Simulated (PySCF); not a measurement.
Calculation: PySCF with B3LYP-D3(BJ)/def2-TZVP // r2SCAN-D4/def2-SVP. All species are isolated molecules in the gas phase. One relaxed conformer stands for a flexible species; it need not be the lowest. B3LYP has the VWN-RPA correlation part, as in Gaussian. 

Reference species: [Zn(OCH3)(N(CH3)2)] (neutral, multiplicity 1).

| Item | Value |
|---|---|
| charge on the central atom (Mulliken) | 0.38 e |
| coordination number | 2 |
| HOMO | -5.75 eV |
| LUMO | -0.91 eV |

Changed species: [Zn(OCH3)2] (0 of 2 OCH3 replaced by N(CH3)2; the reference has 1 of 2 OCH3 replaced by N(CH3)2).

**Question.** What does the change do to the charge on the central atom (Mulliken), coordination number, HOMO and LUMO?

**Answer.** the charge on the central atom (Mulliken) goes up by 0.20 e, to 0.58 e; the coordination number hardly moves; the HOMO falls by 1.50 eV, to -7.25 eV; the LUMO drops by 0.41 eV, to -1.32 eV.
